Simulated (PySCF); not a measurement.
**Electronic absorption of C7H9PS**

C7H9PS.
Cartesian coordinates in Å at the PBE0-D3(BJ)/def2-SVP level; atoms count from 1:
```
atom  x, y, z in Å
C1     2.530    2.538   -0.771
C2     2.462    1.343   -0.581
C3     2.304   -0.078   -0.363
P4     0.535   -0.631   -0.406
S5     0.342   -2.543   -0.116
C6    -0.362    0.520    0.730
C7    -1.261    1.309   -0.173
C8    -1.163    1.098   -1.491
C9    -0.163    0.087   -1.962
H10    2.603    3.597   -0.938
H11    2.696   -0.398    0.616
H12    2.826   -0.678   -1.127
H13    0.352    1.161    1.275
H14   -0.910   -0.083    1.471
H15   -1.973    2.024    0.252
H16   -1.789    1.629   -2.214
H17    0.636    0.539   -2.575
H18   -0.615   -0.731   -2.545
```

Computed, not measured: TDDFT PBE0/def2-SVPD, vertical, gas phase, core orbitals frozen in the response (PySCF).

Problem. Predict the UV-vis stick spectrum at this level.

Solution. 

| state | E (eV) | ν̃ (cm⁻¹) | f | symmetry | main configurations (H = HOMO, L = LUMO) |
| --- | --- | --- | --- | --- | --- |
| S1 | 5.40 | 43590 | 0.0006 | – | H-1→L+1 (84%), H→L+1 (10%) |
| S2 | 5.46 | 44000 | 0.010 | A′ | H-1→L (73%), H→L+1 (15%), H→L (9%) |
| S3 | 5.49 | 44280 | 0.0003 | – | H→L (88%), H-1→L (10%) |
| S4 | 5.53 | 44580 | 0.050 | A′ | H→L+1 (63%), H-1→L (14%), H-1→L+1 (9%) |
| S5 | 5.89 | 47470 | 0.011 | A″ | H-1→L+4 (51%), H-1→L+2 (22%) |
| S6 | 5.94 | 47910 | 0.022 | A′ | H→L+4 (33%), H→L+2 (31%), H-1→L+3 (8%) |
| S7 | 6.01 | 48450 | 0.0032 | A″ | H→L+3 (62%), H-1→L+2 (11%) |
| S8 | 6.09 | 49130 | 0.022 | A′ | H→L+2 (47%), H→L+4 (24%), H-1→L+3 (11%) |
| S9 | 6.11 | 49310 | 0.029 | A″ | H-1→L+2 (46%), H-1→L+4 (32%) |
| S10 | 6.33 | 51050 | 0.070 | A′ | H-1→L+3 (66%), H→L+4 (14%), H→L+3 (9%) |

Triplets (Tamm–Dancoff): T1 4.26 eV, H-2→L (91%); T2 4.87 eV, H→L+1 (62%), H-4→L+1 (15%); T3 5.08 eV, H-1→L+1 (68%), H→L+1 (9%), H-1→L+4 (8%); T4 5.31 eV, H-3→L+3 (26%), H-4→L+1 (22%), H→L+4 (12%).

The lowest singlet lies at 5.40 eV (229 nm, ultraviolet) and is very weak; its leading configuration is HOMO-1→LUMO+1 (84%). The strongest level in the table is S10 at 6.33 eV (196 nm, f = 0.070). It is the last of those listed, so stronger ones may follow. Löwdin shares by element: HOMO (one of a set within 0.03 eV) sulfur 72%, phosphorus 14%, carbon 4% or more; LUMO carbon 77% or more (atoms not listed hold the other 23%). The listed states span 0.93 eV, and the widest gap between neighbours is 0.36 eV (S4 to S5). Weighted by f, the mean energy of these states is 5.98 eV. Orbital energies (eV): HOMO-3 -8.34, HOMO-2 -7.65, HOMO-1 -6.55, HOMO -6.55, LUMO -0.12, LUMO+1 0.02, LUMO+2 0.43. All these states lie below the vertical ionisation energy of 9.44 eV (ΔSCF). Symmetry labels in Cs follow from the direction of the transition dipole and are given only for states with f of 0.002 or more. Singlets were solved by full linear response, triplets in the Tamm–Dancoff approximation.

One conformer stands for the species.

Cost: the TDDFT PBE0/def2-SVPD run behind this (18 atoms in its input) took 4.7 min of wall time on one thread of Arm Neoverse V1, with a peak memory of 1.1 GiB. The host was shared with other jobs, which can slow a run.
